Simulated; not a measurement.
Q: Og, configuration [Rn] 5f14 6d10 7s2 7p6 (a chosen configuration; the ground configuration is not known). All-electron calculation, Dirac Kohn-Sham, BLYP, spin-unpolarised, spherical densities, finite nucleus; Fermi nuclear charge, rms radius 6.14 fm (estimated from 0.836 A^(1/3) + 0.57 fm). Program: a radial shooting solver on a logarithmic mesh with Libxc functionals. Some entries of the table are withheld. Estimate them.

orbital  occ.  eigenvalue (eV)  <r^2> (bohr^2)  <r> (bohr)
1s1/2       2        -221567.7       0.0001158    0.008826
2s1/2       2        -46275.72        0.001625     0.03612
2p1/2       2        -45394.99        0.001007     0.02737
2p3/2       4        -30617.42        0.002154     0.04195
3s1/2       2        -12566.16         0.01091     0.09677
3p1/2       2        -12073.71        0.009368     0.08866
3p3/2       4        -8466.892         0.01536      0.1147
3d3/2       4        -7634.259         0.01116     0.09740
3d5/2       6        -7064.467         0.01265      0.1042
4s1/2       2        -3698.149         0.04907      0.2079
4p1/2       2        -3442.534         0.04699      0.2024
4p3/2       4        -2396.456         0.07066      0.2492
4d3/2       4        -1986.236         0.06640      0.2400
4d5/2       6        -1828.404         0.07289      0.2518
4f5/2       6        -1292.530         0.06124      0.2306
4f7/2       8        -1245.295         0.06404      0.2361
5s1/2       2              (1)          0.1862      0.4077
5p1/2       2              (2)          0.1903         (3)
5p3/2       4              (4)          0.2804         (5)
5d3/2       4        -412.2367          0.3086      0.5221
5d5/2       6        -370.0957          0.3383      0.5468
6s1/2       2        -217.9833          0.7229      0.8060
6p1/2       2        -170.8196          0.7971      0.8450
5f5/2       6        -156.7758          0.4237      0.6062
5f7/2       8        -146.9813          0.4435      0.6203
6p3/2       4         -96.3618           1.243       1.056
6d3/2       4         -38.9596           1.803       1.262
6d5/2       6         -32.0035           2.048       1.344
7s1/2       2         -26.8102           3.657       1.808
7p1/2       2         -14.4639           4.947       2.091
7p3/2       4          -5.3624           10.29       2.994

A: 
(1) 5s1/2 eigenvalue (eV): -1021.331
(2) 5p1/2 eigenvalue (eV): -901.5158
(3) 5p1/2 <r> (bohr): 0.4111
(4) 5p3/2 eigenvalue (eV): -589.9526
(5) 5p3/2 <r> (bohr): 0.4998

Run time: the calculation behind this took 0.19 s on one thread of Arm Neoverse V2. The host was shared with other jobs, which can slow a run.
